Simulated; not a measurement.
A search over several starts for the lowest SCF solution of NiI2(THF)2 (C8H16I2NiO2) at the given spin, in a small basis.

```yaml
crystal:
  periodic: [false, false, false]
  atoms:
    - {symbol: Ni, position_ang: [1.231324, -0.007147, 0.934178]}
    - {symbol: I, position_ang: [0.529517, 0.233455, 3.355343]}
    - {symbol: I, position_ang: [3.381140, -0.257251, -0.380046]}
    - {symbol: O, position_ang: [0.182093, 1.424650, 0.001311]}
    - {symbol: C, position_ang: [0.810850, 2.737745, 0.062120]}
    - {symbol: C, position_ang: [-0.348665, 3.720378, 0.094930]}
    - {symbol: C, position_ang: [-1.419999, 2.924737, 0.844648]}
    - {symbol: C, position_ang: [-1.245794, 1.537084, 0.257117]}
    - {symbol: H, position_ang: [1.477883, 2.827271, -0.807367]}
    - {symbol: H, position_ang: [1.413597, 2.781986, 0.986608]}
    - {symbol: H, position_ang: [-0.075968, 4.662228, 0.593525]}
    - {symbol: H, position_ang: [-0.685850, 3.959744, -0.927927]}
    - {symbol: H, position_ang: [-1.196822, 2.898950, 1.924292]}
    - {symbol: H, position_ang: [-2.438188, 3.317785, 0.705322]}
    - {symbol: H, position_ang: [-1.528004, 0.716441, 0.932406]}
    - {symbol: H, position_ang: [-1.767759, 1.423346, -0.709766]}
    - {symbol: O, position_ang: [0.040396, -1.422541, 0.159410]}
    - {symbol: C, position_ang: [0.245601, -2.739998, 0.746951]}
    - {symbol: C, position_ang: [-0.043420, -3.715927, -0.381948]}
    - {symbol: C, position_ang: [0.411251, -2.925019, -1.611100]}
    - {symbol: C, position_ang: [-0.086835, -1.529502, -1.286055]}
    - {symbol: H, position_ang: [-0.417896, -2.821555, 1.619845]}
    - {symbol: H, position_ang: [1.295699, -2.801119, 1.084041]}
    - {symbol: H, position_ang: [0.492915, -4.667472, -0.251914]}
    - {symbol: H, position_ang: [-1.122853, -3.936582, -0.439134]}
    - {symbol: H, position_ang: [1.511919, -2.917510, -1.679276]}
    - {symbol: H, position_ang: [0.003154, -3.309645, -2.557768]}
    - {symbol: H, position_ang: [0.505082, -0.717464, -1.732610]}
    - {symbol: H, position_ang: [-1.154361, -1.397068, -1.537116]}
basis:
  gaussian: {orbitals: def2-SVP, initial_orbitals: start.molden}
magnetization: {spin_polarized: true, initial_magnetization: 2}
hamiltonian: {xc: pbe, dispersion: d4}
output: {orbitals: {seedname: orbitals}}
```

The file start.molden holds the orbitals of an earlier run on this structure, at another level or in another basis.

```sh
$ dft run in.yaml --threads 2 --pin off --events-out ev --progress --plain --max-ram 32768MiB --backend cuda --devices 0, --max-vram 18GiB
```

Shortened log:

```
Functional definition: PBE
3502 factors; their error is unknown
mean field evaluation 1: about -69861.4555 eV, gradient 6.9e0 eV
mean field evaluation 2: about -69861.6881 eV, gradient 4.4e-1 eV
mean field evaluation 4: about -69861.5377 eV, gradient 1.1e-2 eV
mean field evaluation 8: about -69861.5377 eV, gradient 1.6e-5 eV
mean field evaluation 16: about -69851.9687 eV, gradient 3.4e1 eV
mean field evaluation 32: about -69854.5843 eV, gradient 3.7e1 eV
mean field evaluation 64: about -69860.1405 eV, gradient 5.7e0 eV
mean field evaluation 96: about -69861.1689 eV, gradient 1.1e0 eV
mean field -69861.53767458 eV, -2567.3641556896 hartree, gradient 1.7e-5 eV, S^2 2.002384; 11 other end points of the search recorded, 0 dependent functions left out
reference -69861.53773117 eV, -2567.3641577694 hartree; 80, 78 occupied and 223, 225 virtual orbitals, 3502 factors
Total energy: -69862.61271030 eV, -2567.4036625237 hartree
```

It took 32 s on 2 threads of AMD EPYC 7R13 on a shared host and a share (18 GiB) of an NVIDIA H100 80GB HBM3, peak host memory 1.1 GiB.

In the def2 sets I takes a core potential; there is no spin–orbit coupling.
